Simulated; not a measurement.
Results of a calculation; reference values are marked as such.
The thorium ion Th3+, configuration [Rn] 5f1.

Code: a radial shooting solver on a logarithmic mesh with Libxc functionals. Model: scalar-relativistic Kohn-Sham, PBE, spin-unpolarised, spherical densities, point nucleus.

Energy parts (eV):
| part | energy |
|---|---|
| total | -719640.47 |
| kinetic | 839868.45 |
| electron-nucleus | -1814280.61 |
| Hartree | 267100.48 |
| exchange-correlation | -12328.79 |

Orbitals (lengths in bohr, moments of r in powers of bohr; r(max) is where P^2 peaks):
orbital	occ.	eigenvalue (eV)	r(max)	<r>	<r^4>	<1/r>
1s	2	-110082.1	0.008437	0.01408	2.192e-07	118.3
2s	2	-20427.31	0.04991	0.05918	0.00003037	27.85
2p	6	-17088.06	0.04243	0.05487	0.00002714	23.49
3s	2	-5132.854	0.1411	0.1527	0.001074	10.28
3p	6	-4201.012	0.1434	0.1565	0.001264	9.044
3d	10	-3367.737	0.1171	0.1422	0.0009742	8.413
4s	2	-1303.816	0.3148	0.3316	0.02202	4.474
4p	6	-999.3171	0.3356	0.3565	0.03038	3.953
4d	10	-684.3162	0.3390	0.3707	0.03861	3.570
4f	14	-347.0373	0.2963	0.3702	0.04686	3.221
5s	2	-300.9321	0.6596	0.6975	0.4149	1.995
5p	6	-208.3203	0.7329	0.7857	0.6873	1.723
5d	10	-108.8961	0.8350	0.9321	1.483	1.415
5f	1	-22.6929	1.166	1.579	18.51	0.8384
6s	2	-65.1537	1.419	1.543	10.01	0.8500
6p	6	-42.8575	1.688	1.869	22.19	0.6876

The highest occupied level is 5f at -22.693 eV. The density falls to 0.001 e/bohr^3 at r = 3.67 bohr. Summed over all electrons, <r^2> = 52.34 bohr^2, which gives a Langevin (diamagnetic) susceptibility term of -41.5 x 10^-6 cm^3/mol.

Timing: the run behind this needed 0.2 s of wall time on one thread (processor not recorded).
